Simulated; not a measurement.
Stepwise reaction of `[CH3][Ge]([OH])([F])[F]` with water, as a gas-phase model of exchange steps in deposition or etching. ΔE in kJ/mol; ΔG adds harmonic PBE0-D4 terms to CCSD(T)/CBS, at 1 bar.

Gas-phase electronic energies from the program, PBE0-D4/def2-TZVP geometries. CCSD(T)/CBS adds triple-zeta CCSD(T) − MP2 to the extrapolated MP2 energy (def2 sets, frozen cores). This one scheme is used for every species. Functionals use def2-TZVPP. B3LYP here is the variant with VWN-RPA as its local correlation; programs differ in this. For Ge outer-core shells are correlated without core-valence functions, which leaves a few kJ/mol of doubt a bond. Scalar relativity is left out up to krypton. One conformer a species, not always the lowest.

| step | reaction | PBE-D4 | B3LYP-D4 | ωB97M-V | CCSD(T)/CBS | ΔG(400 K) |
| --- | --- | --- | --- | --- | --- | --- |
| 1 | `[CH3][Ge]([OH])([F])[F]` + H₂O → `[CH3][Ge]([OH])([OH])[F]` + H–F | 31.1 | 32.7 | 32.3 | 28.0 | 28.4 |

Q: Give the row of step 2, `[CH3][Ge]([OH])([OH])[F]` + H₂O → `[CH3][Ge]([OH])([OH])[OH]` + H–F. (Estimate.)

A: the program gave:
| step | reaction | PBE-D4 | B3LYP-D4 | ωB97M-V | CCSD(T)/CBS | ΔG(400 K) |
| --- | --- | --- | --- | --- | --- | --- |
| 2 | `[CH3][Ge]([OH])([OH])[F]` + H₂O → `[CH3][Ge]([OH])([OH])[OH]` + H–F | 35.6 | 37.6 | 37.0 | 32.6 | 36.3 |

Q: By hand: ΔE of the 2 steps together at CCSD(T)/CBS.

A: (28.0) + (32.6) = 60.6 kJ/mol, or 30.3 kJ/mol a step.

In ΔE the steps differ by no more than 4.6 kJ/mol. All are uphill at CCSD(T)/CBS. ΔG lies between 28.4 and 36.3 kJ/mol a step. PBE-D4 differs from CCSD(T)/CBS by 3.0 to 3.1 kJ/mol a step. Isolated molecules leave out the surface, adducts and barriers. Largest T1 diagnostic: 0.012.

Wall-clock times of runs on species here (2 to 11 atoms): PBE-D4/def2-TZVPP single point (5 runs), 0.2 to 2.4 s each; B3LYP-D4/def2-TZVPP single point (5 runs), 0.25 to 5.5 s each; PBE0-D4/def2-TZVP relaxation (5 runs), 0.76 to 35 s each; PBE0-D4/def2-TZVP vibrational analysis (5 runs), 0.8 s to 3.3 min each. They ran on 2 to 4 threads of AMD EPYC 7R43 or Intel Xeon 6975P-C (where recorded). Some hosts were shared with other jobs. The program was a development build.
